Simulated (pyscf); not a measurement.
PySCF, gas phase, ωB97X-D3(BJ)/def2-SVP geometries. MP2 and CC: frozen core, UHF for open shells. ΔMP2 is the change of the MP2 total energy from the triple- to the quadruple-zeta basis.

**Question.** Estimate by transition-state theory (the high-pressure limit) the rate constant of H₂C⁺–CH=CH–CH₃ -> H₃C–C⁺=CH–CH₃ (singlet surface; C–H broken, C–H formed) at 600 K, with CCSD(T)/def2-TZVPP + ΔMP2(QZVPP) energies (ideal gas, 1 atm, RRHO with modes under 100 cm⁻¹ raised to 100, one conformer, R ln 2 for rigid chiral ones; no tunnelling).

**Answer.** The electronic barrier is 37.1 kcal/mol and the thermal terms add -2.5, so ΔG‡ = 34.6 kcal/mol. With k_BT/h = 1.25e+13 s⁻¹ and RT = 1.192 kcal/mol, k = 3.1e+00 s⁻¹, a half-life of 2.3e-01 s through this channel alone. Wigner's tunnelling factor for 897i cm⁻¹ would be 1.19. A shift of 1 kcal/mol in the barrier changes k by a factor 2.3. On the reactant side the descent ends in the cis isomer of the cation, 3.0 kcal/mol over the trans one from which the barrier is counted (the rate takes the two to be in equilibrium) and 34.6 kcal/mol under the saddle at ωB97X-D3(BJ). This is the saddle that the search found; another between the same sides may lie lower. The CCSD(T) − MP2 part came from the unnamed code, without density fitting, on the same reference.
